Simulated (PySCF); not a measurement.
C6H5SSe (charge -1).
SMILES: `Sc1cccc([Se-])c1`

A PySCF run (density fitting, gas phase, GFN2-xTB geometry) gave HOMO 0.13 eV, LUMO 2.11 eV.

Question: Which of these levels was it?
A. B97-D/aug-cc-pVDZ
B. PBE0/pcSseg-1
C. PBE0/pcSseg-0
D. BP86/def2-SVPD

Answer: A. It is B97-D/aug-cc-pVDZ. All candidates on this geometry:

```tsv
level and settings	kind	basis functions	SCF cycles	E (Eh)	HOMO (eV)	LUMO (eV)
B97-D/aug-cc-pVDZ, energy threshold 1e-11 Eh	GGA	246	16	-3032.4937	0.13	2.11
BP86/def2-SVPD	GGA	228	15	-3031.2013	0.00	2.41
PBE0/pcSseg-1	global hybrid	192	13	-3030.4435	-0.37	3.68
PBE0/pcSseg-0	global hybrid	102	12	-3027.0679	-0.06	4.11
```

The nearest other candidate, by the summed differences of HOMO and LUMO, is BP86/def2-SVPD: its HOMO differs by -0.13 eV and its LUMO by +0.30 eV. B97-D ran without the empirical dispersion term, which would shift the total energy alone. Cycle counts include a coarse-grid stage where the run had one. The HOMO energy is positive at B97-D/aug-cc-pVDZ and BP86/def2-SVPD; such an orbital is held in place by the finite basis.

Shape of the structure used: `[SH:1][c:2]1[cH:3][cH:4][cH:5][c:6]([Se-:7])[cH:8]1`: H–S1–C2–C3 180°.

Wall time of the runs with 13 atoms in the input: PBE0/pcSseg-0 NMR shielding, 14 s; PBE0/pcSseg-1 NMR shielding, 41 s; BP86/def2-SVPD NMR shielding, 58 s; B97-D/aug-cc-pVDZ NMR shielding, 78 s. They ran on one thread of Arm Neoverse V2 or Intel Xeon Platinum 8488C. This isn't a like-for-like benchmark. The hosts were shared with other jobs, which can slow a run.
